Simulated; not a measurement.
The structure below was handed to an optimiser as a first guess. [RhO]+, multiplicity 5.

```xyz
2

Rh    -0.0213    -0.0527    -0.9346
O      0.0213     0.0527     0.9346
```
Charge +1, spin multiplicity 5.

Q: Does this structure survive relaxation with PBE/def2-TZVP with def2 ECPs, unrestricted, and what comes out?

A: After 5 energy evaluations the energy has fallen by 15.28 kJ/mol and the intended bonds are there. The end point (C∞v): minimum.

Final geometry:
Distances (Å): Rh1–O2 1.757.

At this level the state lies 38.76 kJ/mol above the end found at multiplicity 3. At the end point <S²> = 6.00. Spin–orbit coupling is left out, which matters for heavy atoms. Bonds are judged by distance (1.2 times the sum of covalent radii, 1.32 for bridging hydrogen, 1.5 where pieces are held stiffly; atoms across a flat four-ring of two O, N, S or halogen bridges, and doubly bridged s-block atoms, are not joined).
